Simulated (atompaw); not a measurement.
**Po: PAW (atompaw) pseudisation with PBEsol, non-relativistic reference atom.**

atompaw 4.2.0.5 input, output lines left out:

```
Po 84
GGA-PBESOL loggrid 2001 logderivrange -3 5 201
6 6 5 4 0 0
6 1 3.5
0 0 0
c
c
c
c
c
v
c
c
c
c
v
c
c
c
c
2
2.40 1.95 1.90 1.70
y
0.1
n
y
2.25
n
y
0.05
y
0.6
n
bloechl sinc
3 0 troulliermartins
```

All-electron outer shells of the reference configuration (PBEsol, non-relativistic, ld1.x):

```csv
shell,level (eV),outermost node (bohr),outermost maximum (bohr)
6s,-16.99,1.07,2.00
6p,-9.30,1.15,2.36
```

**Question.** Does the generator finish with these settings?

**Answer.** No. atompaw 4.2.0.5 stopped with "atompaw: The overlap operator has at least one negative eigenvalue!": the overlap operator built from these waves and projectors is not positive definite.

The atompaw run behind this lasted 0.39 s of wall time on one thread (processor not recorded).
